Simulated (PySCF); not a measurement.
**`F[C@H]1[SiH2]C[C@@H]1S[SiH3]`, C3H9FSSi2**

Molfile (atoms numbered from 1):
```
C3H9FSSi2
     RDKit          3D

 16 16  0  0  0  0  0  0  0  0999 V2000
   -0.0093   -0.0251   -1.7302 F   0  0  0  0  0  0  0  0  0  0  0  0
   -0.5944    0.3889   -0.5470 C   0  0  1  0  0  0  0  0  0  0  0  0
   -2.3901   -0.1862   -0.1192 Si  0  0  0  0  0  4  0  0  0  0  0  0
   -1.3637   -0.5635    1.4502 C   0  0  0  0  0  0  0  0  0  0  0  0
   -0.0540   -0.3594    0.6733 C   0  0  2  0  0  0  0  0  0  0  0  0
    1.2298    0.5304    1.6260 S   0  0  0  0  0  0  0  0  0  0  0  0
    2.8412    0.4814    0.2146 Si  0  0  0  0  0  4  0  0  0  0  0  0
   -0.4158    1.4658   -0.4823 H   0  0  0  0  0  0  0  0  0  0  0  0
   -2.7998   -1.3534   -0.8912 H   0  0  0  0  0  0  0  0  0  0  0  0
   -3.3966    0.8671   -0.0597 H   0  0  0  0  0  0  0  0  0  0  0  0
   -1.4376   -1.5356    1.9309 H   0  0  0  0  0  0  0  0  0  0  0  0
   -1.4645    0.1944    2.2256 H   0  0  0  0  0  0  0  0  0  0  0  0
    0.3745   -1.3109    0.3564 H   0  0  0  0  0  0  0  0  0  0  0  0
    3.9566    0.9904    0.9917 H   0  0  0  0  0  0  0  0  0  0  0  0
    2.5090    1.3323   -0.9198 H   0  0  0  0  0  0  0  0  0  0  0  0
    3.0070   -0.9075   -0.1957 H   0  0  0  0  0  0  0  0  0  0  0  0
  1  2  1  0
  2  3  1  0
  3  4  1  0
  4  5  1  0
  5  6  1  0
  6  7  1  0
  5  2  1  0
  2  8  1  1
  3  9  1  0
  3 10  1  0
  4 11  1  0
  4 12  1  0
  5 13  1  6
  7 14  1  0
  7 15  1  0
  7 16  1  0
M  END
```

Computed with TDDFT B3LYP/def2-SVPD circular dichroism and optical rotation, one conformer, gas phase in PySCF. Geometry: GFN2-xTB.

The molecule is flexible and this is one conformer; a measurement averages over conformers. States above about 6.6 eV (minus the energy of the highest occupied orbital) lie near or above the ionisation threshold and depend on the basis.

**Question.** Draw the ECD and absorption spectra from the lowest 12 states, each a Gaussian of half-width 0.2 eV at 1/e height.

**Answer.** 
| E (eV) | λ (nm) | Δε (L mol⁻¹ cm⁻¹) | ε (L mol⁻¹ cm⁻¹) |
| --- | --- | --- | --- |
| 4.78 | 259 | 0.00 | 0.631 |
| 4.88 | 254 | -0.02 | 7.77 |
| 4.98 | 249 | -0.35 | 60 |
| 5.08 | 244 | -2.29 | 290 |
| 5.18 | 239 | -8.16 | 871 |
| 5.28 | 235 | -16.50 | 1650 |
| 5.38 | 230 | -18.06 | 2120 |
| 5.48 | 226 | -6.72 | 2210 |
| 5.58 | 222 | +9.06 | 2330 |
| 5.68 | 218 | +16.37 | 2180 |
| 5.78 | 214 | +14.32 | 1480 |
| 5.88 | 211 | +12.44 | 816 |
| 5.98 | 207 | +13.45 | 630 |
| 6.08 | 204 | +9.52 | 697 |
| 6.18 | 201 | -0.80 | 706 |
| 6.28 | 197 | -6.75 | 636 |
| 6.38 | 194 | -0.84 | 803 |
| 6.48 | 191 | +15.48 | 1770 |
| 6.58 | 188 | +35.80 | 3690 |
| 6.68 | 186 | +44.86 | 5730 |
| 6.78 | 183 | +26.87 | 7190 |
| 6.88 | 180 | -13.59 | 8560 |

Δε uses R in velocity form, ε uses f in length form. Only the states computed contribute, so the short-wavelength end is incomplete.

Time and hardware: the PySCF run behind this (16 atoms in its input) took 1.9 min of wall time on one thread of Arm Neoverse V2, with a peak memory of 1 GiB. The host was shared with other jobs, which can slow a run.
